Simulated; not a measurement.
Reactions of C2H6OSi (`CO[Si]C`).

Isolated molecules relaxed with PBE0-D4/def2-TZVP; ΔE leaves out vibrations. CCSD(T)/CBS is the MP2 limit (def2-TZVPP, def2-QZVPP) plus CCSD(T) − MP2 in def2-TZVPP, frozen cores. This one scheme is used for every species. DFT in def2-TZVPP. Elements past krypton have def2 core potentials. For Te outer-core shells are correlated without core-valence functions, which leaves a few kJ/mol of doubt a bond. Scalar relativity is left out up to krypton. One conformer a species, not always the lowest.

```
                                                 reaction  B2PLYP (eV)  PBE-D4 (eV)  ωB97X-V (eV)  ωB97M-V (eV)  CCSD(T)/CBS(def2) (eV)
                       `CO[Si]C` + H–F → `C[Si]F` + CH₃OH        -0.35        -0.28         -0.35         -0.35                   -0.29
`CO[Si]C` + `FC(F)(F)[TeH]` → `C[Te]C(F)(F)F` + `CO[SiH]`         0.27         0.31          0.29          0.31                    0.24
   `CO[Si]C` + `S[CH2][ZnH]` → `CO[SiH]` + `CS[CH2][ZnH]`         0.47         0.46          0.46          0.48                    0.47
  `CO[Si]C` + `OB([SiH3])Cl` → `COB([SiH3])Cl` + `C[Si]O`        -0.04        -0.03         -0.03         -0.03                   -0.05
```

Largest T1 diagnostic: 0.015, for `CO[SiH]`.

Wall-clock times of runs on species here (2 to 11 atoms): PBE-D4/def2-TZVPP single point (12 runs), 0.2 to 3.1 s each; PBE0-D4/def2-TZVP vibrational analysis (11 runs), 1.2 s to 3.3 min each. They ran on 2 to 4 threads of various Arm Neoverse processors (where recorded). Some hosts were shared, and the program was a development build.
